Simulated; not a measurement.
Computed with an electronic-structure code on PBE0-D4/def2-TZVP structures; ΔE is electronic, products minus reactants. CCSD(T)/CBS adds triple-zeta CCSD(T) − MP2 to the extrapolated MP2 energy (def2 sets, frozen cores). DFT in def2-TZVPP. def2 core potentials past Kr. For Ge, I outer-core shells are correlated without core-valence functions, which leaves a few kJ/mol of doubt a bond. Scalar relativity is left out up to krypton. Each species was taken in one conformer, which may not be the lowest.

`C[Si](N)(N)N` + `[OH][GeH2][I]` → `N[Si](N)(N)O` + `[CH3][GeH2][I]`  (redistribution)

| level | ΔE (eV) |
| --- | --- |
| revPBE-D4 | -0.74 |
| r2SCANh-D4 | -0.85 |
| r2SCAN0-D4 | -0.88 |
| ωB97X-V | -0.83 |
| B2PLYP | -0.84 |
| PBE-QIDH | -0.87 |
| PBE | -0.76 |
| HF/def2-QZVPP | -0.91 |

Q: What does CCSD(T)/CBS give? (Estimate.)

A: the program gave: -0.89 eV. The listed levels differ from it by 0.15, 0.04, 0.01, 0.06, 0.05, 0.02, 0.13, -0.02 eV.

Largest T1 diagnostic among the species: 0.010.

In def2-TZVPP, CCSD(T) changes the Hartree–Fock value by +0.05 eV (the triples alone add +0.02 eV) and MP2 changes it by +0.04 eV. From PBE to PBE0 (25 % exact exchange), in def2-TZVPP and without D4, ΔE moves by −0.07 eV. At CCSD(T), def2-SVP lies +0.15 eV from the extrapolated value and def2-TZVPP +0.02 eV.

CCSD(T)/CBS has its own doubt, a few kJ/mol and more with outer-core shells, so smaller differences from it don't rank the levels.

Wall-clock times of runs on species here (6 to 14 atoms): revPBE-D4/def2-TZVPP single point (4 runs), 0.8 to 3.3 s each; PBE0-D4/def2-TZVP vibrational analysis (4 runs), 53 s to 2.9 min each. They ran on 4 threads of various Arm Neoverse and Intel Xeon processors (where recorded). Some hosts were shared, so the times are rough. The program was a development build.
